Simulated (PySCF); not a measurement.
Calculated elemental compositions, with the atomic weights O 15.999, C 12.011, P 30.974, H 1.008, S 32.060, Si 28.085, N 14.007, Cl 35.450.

Question: A compound of molar mass 166.16 g/mol holds 65.06 % carbon, 6.67 % hydrogen, 9.63 % oxygen and 18.64 % phosphorus by mass. What is its formula?

Answer: Per cent/100 × molar mass / atomic weight: C 9.00, H 10.99, O 1.00, P 1.00. So C9H11OP. One species with this formula is `OCP1CCc2ccccc21`.

Question: A compound of molar mass 142.18 g/mol holds 21.78 % phosphorus, 10.63 % hydrogen and 67.58 % carbon by mass. What is its formula?

Answer: Atoms of each element: P 1.00, H 14.99, C 8.00. So C8H15P. One species with this formula is `CCP(C)C1=CCCC1`.

Question: A compound of molar mass 108.16 g/mol holds 66.63 % carbon, 3.73 % hydrogen and 29.64 % sulfur by mass. What is its formula?

Answer: Atoms of each element: C 6.00, H 4.00, S 1.00. So C6H4S. One species with this formula is `C#CC(=S)C#CC`.

Question: A compound of molar mass 134.18 g/mol holds 11.92 % oxygen, 7.51 % hydrogen and 80.56 % carbon by mass. What is its formula?

Answer: Atoms of each element: O 1.00, H 10.00, C 9.00. So C9H10O. One species with this formula is `COC1=CC=CC2=C1CC2`.

Question: A compound of molar mass 87.20 g/mol holds 32.21 % silicon, 16.06 % nitrogen, 41.32 % carbon and 10.40 % hydrogen by mass. What is its formula?

Answer: Atoms of each element: Si 1.00, N 1.00, C 3.00, H 9.00. So C3H9NSi. One species with this formula is `[SiH3]NC1CC1`.

Question: A compound of molar mass 179.47 g/mol holds 8.91 % oxygen, 13.38 % carbon, 7.30 % hydrogen, 7.80 % nitrogen and 62.59 % silicon by mass. What is its formula?

Answer: Per cent/100 × molar mass / atomic weight: O 1.00, C 2.00, H 13.00, N 1.00, Si 4.00. So C2H13NOSi4. One species with this formula is `C[SiH2][Si@H](N[SiH3])[SiH2]C=O`.

Question: A compound of molar mass 189.03 g/mol holds 50.83 % carbon, 37.51 % chlorine, 8.46 % oxygen and 3.20 % hydrogen by mass. What is its formula?

Answer: Dividing out the atomic weights: C 8.00, Cl 2.00, O 1.00, H 6.00. So C8H6Cl2O. One species with this formula is `C#Cc1c(CCC(Cl)Cl)c1=O`.

Time and hardware: 7 timed runs behind this (inputs of 11 to 24 atoms) took 12 s to 2.9 min of wall time each (median 65 s), on one thread of Arm Neoverse N1 or Arm Neoverse V1 (where recorded). Some hosts were shared, so the times are rough.
